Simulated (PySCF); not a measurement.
## Removing the step error of a finite difference

System: H4Br2GeN2, singlet, at a GFN2-xTB geometry, atoms displaced at random by about 0.03 Å a coordinate. Level: HF/STO-3G, gradient run with PySCF. Sums are taken with unrounded values, so a last digit can differ.

Central differences of the energy along y of atom 6 gave a gradient component of -0.022376 Eh/bohr at step 0.05 and -0.019618 Eh/bohr at step 0.2 (atomic units).

Question: Extrapolate to zero step.

Answer: The leading error of a symmetric difference goes as h², so A(h) = A0 + c h². Then c = (-0.019618 - (-0.022376))/(0.2² - 0.05²) = 0.0736 (atomic units) and A0 = -0.022376 - c × 0.05² = -0.022560 Eh/bohr. The analytic value from the same program and level is -0.022561 Eh/bohr: the smaller step missed it by 0.000186, the extrapolation by 0.000002.
